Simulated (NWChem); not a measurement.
```tsv
	SMILES	formula	geometry optimised at
A	[CH3][GeH]([Cl])[Cl]	CH4Cl2Ge	PBE-D3(BJ)/def2-SVP
B	[BeH][SeH]	BeH2Se	B3LYP/6-31G* (spherical d)
C	C[N+]#[C-]->[AuH]	C2H4AuN	PBE-D3(BJ)/def2-SVP
D	[PH3]->[Au][I]	AuPH3I	PBE0/def2-SVP
```

Question: Rank by dipole moment, lowest first, as NWChem gives it at B3LYP/def2-TZVP; def2 core potentials past Kr.

Answer: B (0.49 D), A (2.78 D), D (7.25 D), C (7.63 D)
